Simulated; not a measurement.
Bh, configuration [Rn] 5f11.5 6d7.5 7s2 (fractional occupations, a model configuration). Calculated with a radial shooting solver on a logarithmic mesh with Libxc functionals: scalar-relativistic Kohn-Sham, PBE, spin-unpolarised, spherical densities, point nucleus.

Unscreened Slater integrals over Kohn-Sham orbitals (hartree).

integral      value
F0(6d,6d)   0.46118
F2(6d,6d)   0.23981
F4(6d,6d)   0.15867
F0(6d,7s)   0.37322
G2(6d,7s)   0.13263
F0(6d,6p)   0.54293
F2(6d,6p)   0.25731
G1(6d,6p)   0.28288
G3(6d,6p)   0.17745
F0(6d,5f)   0.58680
F2(6d,5f)   0.16954
F4(6d,5f)  0.083740
G1(6d,5f)  0.060102
G3(6d,5f)  0.052764
G5(6d,5f)  0.042211
F0(7s,7s)   0.32981
F0(7s,6p)   0.40617
G1(7s,6p)  0.041951
F0(7s,5f)   0.42412
G3(7s,5f)  0.016850
F0(6p,6p)   0.70156
F2(6p,6p)   0.38412
F0(6p,5f)   0.81994
F2(6p,5f)   0.33649
G2(6p,5f)   0.17021
G4(6p,5f)   0.13422
F0(5f,5f)    1.1321
F2(5f,5f)   0.57644
F4(5f,5f)   0.38362
F6(5f,5f)   0.28474

Derived for the open shells (J is the average intra-shell exchange parameter used in DFT+U). 5f: F4/F2 = 0.665, F6/F2 = 0.494, J = (286 F2 + 195 F4 + 250 F6)/6435 = 0.04831 hartree. 6d: Racah B = F2/49 - 5 F4/441 = 0.003095 hartree, C = 35 F4/441 = 0.01259 hartree, C/B = 4.07, F4/F2 = 0.662, J = (F2 + F4)/14 = 0.02846 hartree.

Cost: the calculation behind this took 0.28 s of wall time on one thread (processor not recorded).
